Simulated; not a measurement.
Ideal-gas functions of C₂H₅GeN (`C1=[N][GeH2][CH2]1`) at 400 K and 1 bar, from a frequency run at PBE0-D4/def2-TZVP.

Molar mass 115.68 g/mol, point group Cs (symmetry number 1), electronic degeneracy 1, moments of inertia 47.624, 103.537, 141.511 u Å². Harmonic wavenumbers (cm⁻¹, unscaled): 239, 461, 479, 571, 585, 678, 739, 843, 872, 873, 937, 1116, 1137, 1307, 1425, 1645, 2144, 2155, 3040, 3082, 3138.

Use S(trans) = R[1.5 ln M + 2.5 ln T − 1.1517]; rotational temperatures θ = 24.2544 K / I; S(rot) = R[ln(√π/σ · √(T³/θAθBθC)) + 1.5]; for each mode x = 1.438777 ν̃/T, S = R[x/(eˣ − 1) − ln(1 − e⁻ˣ)] and H = RT x/(eˣ − 1); 1 cm⁻¹ = 0.0119627 kJ/mol; R = 8.31446 J/(mol·K).

Task: By hand: the entropy, in J/(mol·K).

Result: Translation 174.2. Rotation: θ = 0.5093, 0.2343, 0.1714 K, giving 108.1. Vibration, mode by mode: 9.82, 5.00, 4.75, 3.65, 3.51, 2.70, 2.27, 1.69, 1.55, 1.55, 1.29, 0.77, 0.72, 0.43, 0.30, 0.16, 0.03, 0.03, 0.00, 0.00, 0.00, in all 40.2. Electronic 0.0. Sum 322.5 J/(mol·K).

Task: By hand: H − E and G − E in kJ/mol, counted from the electronic energy.

Result: Zero-point energy ½ × 27466 × 0.0119627 = 164.3; thermal vibration 10.7; translation, rotation and pV give 4 RT = 13.3. H − E = 188.3 kJ/mol, and G − E = 188.3 − 400 × 322.5/1000 = 59.3 kJ/mol.

Vibration gives 12 % of the entropy.

Wall-clock times of runs on this molecule (9 atoms): PBE0-D4/def2-TZVP relaxation, 34 s; PBE0-D4/def2-TZVP vibrational analysis, 3.1 min. They ran on 2 threads of Arm Neoverse V1. The hosts were shared, so the times are rough. The program was a development build.
